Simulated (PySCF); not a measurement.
Gas-phase reaction: 4 CH₃Si(OH)₃ + 2 HCO + 2 CH₃OH ⇌ 4 Si(OH)₃OCH₃ + C₄H₁₀ (isobutane)

Computed with PySCF and rigid-rotor harmonic-oscillator thermochemistry at 1 bar. † marks an energy on the PBE0/def2-TZVP geometry and frequencies; other levels use their own. MP2 freezes the core. 6-31G* has spherical d functions here. Open shells (unrestricted): HCO (multiplicity 2); the rest are closed-shell singlets. B3LYP is the form with VWN-RPA correlation. No R ln 2 is added for the mirror-image form of CH₃Si(OH)₃, Si(OH)₃OCH₃. CH₃Si(OH)₃, Si(OH)₃OCH₃: computed as isolated molecules; such fragments, hydroxides, amides, oligomers or adducts are transient or little studied in the gas. MP2 isn't extrapolated to the basis-set limit; its ΔH°(298 K) is -780.1 kJ in def2-SVP and -811.3 kJ in def2-TZVPP. The harmonic model lacks anharmonicity and excited electronic states, which grow with temperature; levels with a mode under 35 cm⁻¹ are left out. Internal rotation in CH₃Si(OH)₃, CH₃OH, Si(OH)₃OCH₃, C₄H₁₀ (isobutane) is treated as a harmonic vibration of one conformer, which makes the entropy rough.

ΔH° and ΔS° at 298 K: B3LYP/6-31G* -777 kJ, -545 J/K; HF/6-31G* -743 kJ, -537 J/K; HF/def2-TZVP† -733 kJ, -529 J/K; M06-2X/def2-TZVP† -856 kJ, -529 J/K; MP2/def2-TZVPP† -811 kJ, -529 J/K; PBE/def2-SVP -725 kJ, -549 J/K.

Q: With the heat capacities included, give log10 K (1 bar) at 600, 1000, 1600, 2000, 2500 K from B3LYP/6-31G*, HF/6-31G*, HF/def2-TZVP†, M06-2X/def2-TZVP†, MP2/def2-TZVPP†, PBE/def2-SVP.

A: 
```csv
T (K),B3LYP/6-31G*,HF/6-31G*,HF/def2-TZVP†,M06-2X/def2-TZVP†,MP2/def2-TZVPP†,PBE/def2-SVP
600,39.0,36.4,36.0,46.7,42.8,34.3
1000,11.9,10.5,10.4,16.8,14.5,9.1
1600,-3.0,-3.8,-3.6,0.4,-1.1,-4.8
2000,-7.8,-8.5,-8.2,-5.0,-6.1,-9.3
2500,-11.6,-12.1,-11.7,-9.2,-10.1,-12.8
```
